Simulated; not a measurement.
A nudged elastic band was laid between two geometries of H₄O₂SZn (8 atoms, charge 0, multiplicity 1).

Method: RKS B3LYP-D4/def2-SVP.

| Item | Value |
| --- | --- |
| movable images | 7 |
| climbing image | yes |
| spring | 5.0 eV/Å² |
| optimiser | quadratic models (default) |
| start path | through a guess of the saddle point |
| force threshold | 0.05 eV/Å |
| iteration limit | 60 |
| end points | relaxed |

First end point:

```xyz
8
Properties=species:S:1:pos:R:3
Zn -0.251 -0.439 -0.751
O 0.561 -1.469 0.501
O -1.179 0.172 -2.151
H 1.051 0.162 1.357
S 0.710 1.464 1.084
H 0.648 -2.416 0.344
H -1.128 1.134 -2.221
H -0.413 1.392 1.836
```

Last end point:

```xyz
8
Properties=species:S:1:pos:R:3
Zn -0.232 0.698 -0.136
O 0.374 -1.307 0.488
O -0.403 -0.312 -1.661
H 1.319 -1.504 0.555
S -0.160 2.397 1.249
H 0.113 -1.487 -0.453
H -1.015 -0.075 -2.365
H 0.005 1.590 2.324
```

**Question.** What changes between the two ends?

**Answer.** Bonds broken: H4–S5. Bonds formed: O2–H4.

**Question.** Give the energies along the band, and the barrier.

**Answer.** It converged. The highest image is number 1 of 0 to 8, 0.081 eV above the first end and 1.054 eV above the last; the last end lies 0.973 eV below the first. A vibrational analysis at the climbing image gives one clearly imaginary mode, 510i cm⁻¹: a first-order saddle point. The orbitals stay closed-shell, which can raise the energy where a bond breaks towards radicals; this wasn't checked here.

```csv
image,path coordinate (Å),energy (eV),H4–S5 (Å),O2–H4 (Å)
0,0.00,0.000,1.37,1.91
1,0.70,0.081,1.51,1.44
2,1.23,-0.490,2.01,1.04
3,1.76,-0.757,2.43,0.98
4,2.29,-0.795,2.78,0.97
5,2.82,-0.813,3.16,0.97
6,3.35,-0.858,3.54,0.97
7,3.88,-0.930,3.89,0.97
8,4.40,-0.973,4.23,0.97
```

**Question.** What is the geometry of the highest image?

**Answer.** 
```xyz
8
Properties=species:S:1:pos:R:3:forces:R:3
Zn -0.281 -0.182 -0.667 0.00 0.00 0.01
O 0.388 -1.375 0.632 0.01 0.01 -0.03
O -1.153 0.122 -2.203 -0.01 -0.01 -0.01
H 0.900 -0.165 1.218 0.00 0.00 0.00
S 0.797 1.336 1.130 0.00 0.00 0.00
H 0.889 -2.171 0.408 0.00 0.00 0.02
H -1.219 1.063 -2.412 0.01 0.00 0.01
H -0.321 1.372 1.893 0.00 0.00 0.00
```

**Question.** What are the harmonic wavenumbers there?

**Answer.** 510i, 113, 119, 193, 226, 254, 378, 430, 558, 572, 687, 769, 843, 1221, 1435, 2672, 3827, 3836 cm⁻¹.

The run took 4.3 min on 2 threads of Arm Neoverse V1, with other jobs on the host, peak memory 0.24 GiB.
